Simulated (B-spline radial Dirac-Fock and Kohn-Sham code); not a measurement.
Form factor and incoherent scattering function of Po¹⁹⁺

System: Po¹⁹⁺, configuration [Kr] 4d10 4f14 5s2 5p3.

The run's input, task.json:

```json
{"items": [{
  "Z": 84,
  "q": 19,
  "cfg": [[1, 0, 2], [2, 0, 2], [2, 1, 6], [3, 0, 2], [3, 1, 6], [3, 2, 10], [4, 0, 2], [4, 1, 6], [4, 2, 10], [4, 3, 14], [5, 0, 2], [5, 1, 3]],
  "A": 209,
  "rrms": 5.5628,
  "do": ["scatter"],
  "s": [0.0, 0.05, 0.1, 0.15, 0.2, 0.25, 0.3, 0.35, 0.4, 0.45, 0.5, 0.6, 0.7, 0.8, 0.9, 1.0, 1.1, 1.2, 1.4, 1.6, 1.8, 2.0, 2.5, 3.0, 3.5, 4.0, 5.0, 6.0],
  "pz": [0, 0.1, 0.14, 0.19, 0.26, 0.36, 0.5, 0.69, 0.95, 1.3, 1.8, 2.5, 3.4, 4.7, 6.5, 9.0, 12.0, 17.0, 24.0, 32.0, 45.0],
  "hv_scatter": [2000, 5000, 10000, 30000, 50000, 100000, 500000, 1000000]
}]}
```

Launch: `python xray_run.py task.json out`

Level of theory: Dirac-Fock densities; an atomic code on a B-spline grid. f₀ is the Fourier transform of the spherical electron density, S the Waller-Hartree incoherent function, and s = sin θ/λ. The electron scattering factor follows from the Mott-Bethe formula f_e = 0.023934 Å⁻¹·(Z − f₀)/s².

| s (Å⁻¹) | f₀ | S | f_e (Å) |
| --- | --- | --- | --- |
| 0 | 65.000 | 0.000 | – |
| 0.05 | 64.812 | 0.169 | 183.697 |
| 0.1 | 64.255 | 0.665 | 47.258 |
| 0.15 | 63.348 | 1.452 | 21.968 |
| 0.2 | 62.121 | 2.480 | 13.091 |
| 0.25 | 60.613 | 3.690 | 8.956 |
| 0.3 | 58.870 | 5.021 | 6.683 |
| 0.35 | 56.941 | 6.422 | 5.287 |
| 0.4 | 54.874 | 7.850 | 4.357 |
| 0.45 | 52.717 | 9.274 | 3.697 |
| 0.5 | 50.514 | 10.674 | 3.206 |
| 0.6 | 46.113 | 13.368 | 2.519 |
| 0.7 | 41.899 | 15.899 | 2.056 |
| 0.8 | 38.003 | 18.271 | 1.720 |
| 0.9 | 34.482 | 20.496 | 1.463 |
| 1 | 31.346 | 22.585 | 1.260 |
| 1.1 | 28.579 | 24.551 | 1.096 |
| 1.2 | 26.157 | 26.404 | 0.961 |
| 1.4 | 22.234 | 29.824 | 0.754 |
| 1.6 | 19.350 | 32.943 | 0.604 |
| 1.8 | 17.261 | 35.822 | 0.493 |
| 2 | 15.725 | 38.468 | 0.409 |
| 2.5 | 13.042 | 43.918 | 0.272 |
| 3 | 10.830 | 47.789 | 0.195 |
| 3.5 | 8.850 | 50.585 | 0.147 |
| 4 | 7.280 | 52.737 | 0.115 |
| 5 | 5.442 | 55.900 | 0.075 |
| 6 | 4.575 | 58.084 | 0.053 |

f₀ starts at the number of electrons, 65, and has fallen to half at s ≈ 0.96 Å⁻¹. The sum of ⟨r²⟩ over the electrons is 10.23 bohr². For an ion f_e diverges as s goes to zero, because of the net charge.

Values without a named source are computed, but for edge energies of neutral atoms, which are taken from tables.
